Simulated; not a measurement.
Values are calculated unless marked as measured or tabulated.
Q: The protactinium ion Pa4+ is in [Rn] 5f1. Code: a radial shooting solver on a logarithmic mesh with Libxc functionals. Model: scalar-relativistic Kohn-Sham, PBE, spin-polarised, spherical densities, finite nucleus; Fermi nuclear charge, rms radius of each element as measured or else 0.836 A^(1/3) + 0.57 fm. Open shells are filled with parallel spins first. One electron is removed from 5d, 6s, 6p, 5f in turn, with full relaxation. Which removal costs least, and what does each cost?

A: 5f 45.617 eV; 6p 62.221 eV; 6s 87.661 eV; 5d 139.96 eV. The 5f electron leaves first.

Run times: 5 timed runs behind this took 0.26 to 0.3 s of wall time each (median 0.29 s), on one thread (processor not recorded).
